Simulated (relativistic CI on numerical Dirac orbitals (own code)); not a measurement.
**Radial parameters of No⁹⁸⁺**

These numbers are calculated, not measured: Dirac-Coulomb-Breit CI, separate exchange-only KLI orbitals for each configuration, QED by a radiative potential, unscaled Slater integrals (own radial code, finite nucleus).

Slater integrals F^k, G^k are unscaled and averaged over j, outside the closed core 1s2; ζ comes from projecting the Hamiltonian with its Breit term on Σ l·s of the shell.

- 2s 2p: G^1(2s,2p) = 2.3314e+06, ζ(2p) = 3.7482e+07 cm⁻¹; <r>(2s) = 0.04625, <r^2>(2s) = 0.002601, <r>(2p) = 0.04372, <r^2>(2p) = 0.002381 (bohr units).
- 2p2: F^2(2p,2p) = 2.0669e+06, ζ(2p) = 3.7466e+07 cm⁻¹; <r>(2p) = 0.04374, <r^2>(2p) = 0.002384 (bohr units).
- 2p 3s: ζ(2p) = 3.7773e+07, G^1(2p,3s) = 247800 cm⁻¹; <r>(2p) = 0.04364, <r^2>(2p) = 0.002374, <r>(3s) = 0.1118, <r^2>(3s) = 0.01444 (bohr units).

Averages of the first 10 configurations, taken without configuration mixing, which lowers the lowest level and can move excited configurations by several eV; other configurations of the list can lie among them:

| Configuration | Parity | States | Average energy above the lowest level (eV) |
| --- | --- | --- | --- |
| 2s2 | even | 1 | 13.9 |
| 2s 2p | odd | 12 | 4988.2 |
| 2p2 | even | 15 | 10061.8 |
| 2p 3s | odd | 12 | 29348.0 |
| 2p 3p | even | 36 | 30832.7 |
| 2s 3s | even | 4 | 24314.7 |
| 2s 3p | odd | 12 | 25811.7 |
| 2s 3d | even | 20 | 26831.7 |
| 2s 4s | even | 4 | 32448.1 |
| 2s 4p | odd | 12 | 33065.4 |

Run time: the run behind this took 1.6 s on one thread (processor not recorded).
